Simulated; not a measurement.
Program: an electronic-structure code. Geometries: PBE0-D4/def2-TZVP. ΔE: electronic, gas phase. CBS: MP2 limit from def2 TZ/QZ plus the TZ coupled-cluster correction, frozen cores. Functionals use def2-TZVPP. B3LYP here is the variant with VWN-RPA as its local correlation; programs differ in this. For Ge outer-core shells are correlated without core-valence functions, which leaves a few kJ/mol of doubt a bond. Scalar relativity is left out up to krypton. Each species was taken in one conformer, which may not be the lowest.

Consider the redistribution: `[PH2][GeH2][SH]` + `[CH3][Zn][CH]=N` → `[CH3][Zn][PH2]` + `N=[CH][GeH2][SH]`.

(1) Is it downhill or uphill in electronic energy at CCSD(T)/CBS, and by how much? (An estimate is asked.)

(2) What do these levels give: PBE-D4, r2SCAN-D4, PBE0-D4, B3LYP-D4, ωB97X-V, r2SCAN, HF/def2-TZVPP, SCS-MP2/def2-TZVPP, HF/def2-QZVPP, SCS-MP2/def2-QZVPP, HF/CBS(def2), CCSD/CBS(def2)? (Estimate.)

Largest T1 diagnostic among the species: 0.015.

Answers

(1) The calculation gave: Downhill: ΔE = -0.38 eV.

(2) The program gave: PBE-D4 -0.30, r2SCAN-D4 -0.33, PBE0-D4 -0.35, B3LYP-D4 -0.32, ωB97X-V -0.35, r2SCAN -0.33, HF/def2-TZVPP -0.45, SCS-MP2/def2-TZVPP -0.34, HF/def2-QZVPP -0.44, SCS-MP2/def2-QZVPP -0.36, HF/CBS(def2) -0.44, CCSD/CBS(def2) -0.39 eV.

From PBE to PBE0 (25 % exact exchange), in def2-TZVPP and without D4, ΔE moves by −0.05 eV. In def2-TZVPP, CCSD(T) changes the Hartree–Fock value by +0.11 eV (the triples alone add +0.02 eV) and MP2 changes it by +0.11 eV.

Wall-clock times of runs on species here (8 to 9 atoms): PBE-D4/def2-TZVPP single point (4 runs), 1.8 to 3.3 s each on 2 to 4 threads; r2SCAN-D4/def2-TZVPP single point (4 runs), 3.5 to 7.5 s each on 2 to 4 threads; MP2/def2-QZVPP single point (2 runs), 23 to 28 s each on 2 to 4 threads; PBE0-D4/def2-TZVP vibrational analysis (2 runs), 2.2 to 2.4 min each on 2 threads. They ran on Arm Neoverse V1 or Arm Neoverse V2. The hosts were shared, and the program was a development build.
